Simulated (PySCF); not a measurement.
C9H7: g tensor and hyperfine couplings

Compound: C9H7 (doublet state).
Structure used (GFN2-xTB), in Å, numbered top down from 1:
```xyz
16
C9H7 angstrom
C      3.1412    2.9118    0.8635
C      2.3326    2.0950    0.5035
C      1.4170    1.1753    0.1028
C      0.5989    0.3736   -0.2784
C     -0.3824   -0.6100   -0.6766
C      0.2492   -1.9133   -0.7769
C      0.7635   -2.9929   -0.8288
C     -1.5635   -0.6680    0.3738
C     -2.3564    0.5599    0.3748
H      3.8464    3.6218    1.1753
H     -0.8032   -0.3377   -1.6535
H      1.2191   -3.9357   -0.8930
H     -2.1739   -1.5310    0.0953
H     -1.1099   -0.8475    1.3511
H     -2.0555    1.4011    0.9691
H     -3.1307    0.7065   -0.3544
```

The hyperfine couplings belong to this conformer and change with its torsions.

Identity: `C(#CC#C)[C@@H](C#C)C[CH2]` [radical].

Method: UKS B3LYP, pcH-1 on C H, non-relativistic, mean-field spin-orbit, GIAO in PySCF 2.14.0. The structure is a single GFN2-xTB conformer in the gas phase; no vibrational or solvent corrections. Couplings are sensitive to structure, and on GFN2-xTB geometries they can be far from those on DFT ones. No stability test was run, so a lower SCF solution isn't excluded.

```
g1, g2, g3                      : 2.00214, 2.00274, 2.00284
g_iso                           : 2.00257
Form of g                       : close to axial: the two nearest values differ by 15 % of g3 − g1
⟨S²⟩                            : 0.7537 (exact 0.7500)
α and β electrons               : 31, 30
HOMO–LUMO gap, α and β orbitals : 5.18, 4.98 eV
Total energy                    : -346.93034 Eh
```

Isotropic coupling and dipolar principal values T1 to T3, in 10⁻⁴ cm⁻¹; ρ(0) is the spin density at the nucleus (1 × 10⁻⁴ cm⁻¹ = 2.998 MHz):

```tsv
atom	isotope	a_iso	T1	T2	T3	Mulliken spin population	ρ(0) (bohr⁻³)
C1	13C	0.1	-0.1	-0.1	0.2	0.00	0.0003
C2	13C	-0.2	-0.1	0.0	0.2	0.00	-0.0006
C3	13C	0.5	-0.3	0.0	0.3	0.01	0.0015
C4	13C	-1.6	-0.5	0.0	0.5	-0.01	-0.0042
C5	13C	36.8	-2.3	-2.2	4.4	0.06	0.0982
C6	13C	1.6	-0.5	-0.2	0.8	0.00	0.0042
C7	13C	1.3	-0.4	-0.3	0.7	0.01	0.0035
C8	13C	-10.3	-0.5	-0.5	1.0	-0.09	-0.0275
C9	13C	32.9	-26.9	-26.6	53.5	1.07	0.0877
H10	1H	-0.1	-0.1	-0.1	0.2	0.00	-0.0001
H11	1H	-1.7	-2.0	-0.6	2.7	0.00	-0.0012
H12	1H	-0.3	-0.3	-0.1	0.5	0.00	-0.0002
H13	1H	13.0	-1.7	-1.5	3.2	0.02	0.0087
H14	1H	10.5	-1.7	-1.5	3.1	0.01	0.0071
H15	1H	-20.6	-12.9	-0.2	13.1	-0.04	-0.0138
H16	1H	-20.5	-12.9	-0.2	13.1	-0.04	-0.0138
```

The Mulliken spin populations are largest on C9 (+1.07), C8 (-0.09) and C5 (+0.06). No atom but C9 exceeds +0.15. The positive populations add up to 1.19 and the negative ones to -0.19, together 2S = 1. The angles at C9 add up to 358.9°, so it is planar; its axial dipolar tensor and the negative couplings of its protons fit spin in a p orbital normal to that plane.

Axes: g3 points within 6° of the C9–H16 bond.

Under fast tumbling the dipolar parts average out, and these isotropic splittings remain: 2 × 1H (H15/H16, I = 1/2, 3 lines) with 2.20 mT, 1 × 1H (H13, I = 1/2, 2 lines) with 1.39 mT, 1 × 1H (H14, I = 1/2, 2 lines) with 1.13 mT, 1 × 1H (H11, I = 1/2, 2 lines) with 0.18 mT and 1 × 1H (H12, I = 1/2, 2 lines) with 0.03 mT.

Class means assume fast exchange of nuclei equivalent by connectivity; if that motion is slow, each nucleus keeps its own coupling.

The 13C coupling of C5 (110.3 MHz) shows only in satellite lines or after enrichment, since that isotope makes up about 1.07 % of natural carbon.

β density exceeds α density at some nuclei, such as C8 (-0.0275), H15/H16 (-0.0138) and C4 (-0.0042), spin density in bohr⁻³. In a single determinant that takes different orbitals for the two spins, that is spin polarisation.

Run time: the PySCF run behind this (16 atoms in its input) needed 95 s of wall time on one thread of Arm Neoverse V1, with a peak memory of 1.1 GiB. The host was shared, so the time is rough.
